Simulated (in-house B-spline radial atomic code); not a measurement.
**Ionising Hs⁶⁺ with different functionals**

Computed with a radial B-spline atomic code at the basis-set limit: scalar-relativistic (spin-free X2C) Hamiltonian, Fermi nucleus of rms radius 5.96664 fm, spin-polarised at highest spin, spherical fractional occupations for the functionals, the average over the highest-spin determinants for Hartree-Fock. The ionisation energy is the difference of two self-consistent energies, [Rn] 5f14 6d2 → [Rn] 5f14 6d1, without Breit or QED terms; ε is the level of the shell that loses the electron (its least bound occupied spin orbital). There is no spin-orbit coupling in this Hamiltonian.

Hybrids are left out here: with spherical fractional occupations of an open shell their exact exchange keeps a self-interaction that integer-occupation calculations don't have.

| method | rung | ΔSCF (eV) | -ε(6d) (eV) |
| --- | --- | --- | --- |
| Hartree-Fock | Hartree-Fock | 75.81 | 76.21 |
| LDA VWN5 | LDA | 77.30 | 70.68 |
| LDA PW92 | LDA | 77.29 | 70.67 |
| LDA exchange-only | LDA | 75.85 | 69.29 |
| PBE | GGA | 76.92 | 70.34 |
| PBEsol | GGA | 76.99 | 70.42 |
| BLYP | GGA | 76.84 | 70.20 |
| RPBE | GGA | 76.81 | 70.24 |
| PW91 | GGA | 77.03 | 70.44 |
| BP86 | GGA | 77.01 | 70.43 |
| AM05 | GGA | 76.99 | 70.41 |
| OLYP | GGA | 77.02 | 70.45 |
| TPSS | meta-GGA | 76.75 | 70.20 |
| SCAN | meta-GGA | 77.30 | 70.72 |
| r2SCAN | meta-GGA | 76.80 | 70.34 |
| M06-L | meta-GGA | 76.03 | 69.57 |
| revTPSS | meta-GGA | 76.75 | 70.21 |

(1) How do they compare with the NIST value?

Results:

(1) NIST lists 78.1 eV ± 0.5 (semi-empirical, ground level to ground level). Errors run from -2.29 to -0.80 eV; SCAN is closest (-0.80 eV), though others lie within the uncertainty of it, and part of that can be cancellation, since the calculations leave out spin-orbit coupling, Breit-QED terms, multiplet and fine-structure energies. Hartree-Fock also lacks correlation.

Cost: 17 timed runs behind this needed 0.3 to 3.8 s of wall time each (median 0.33 s), on one thread (processor not recorded).
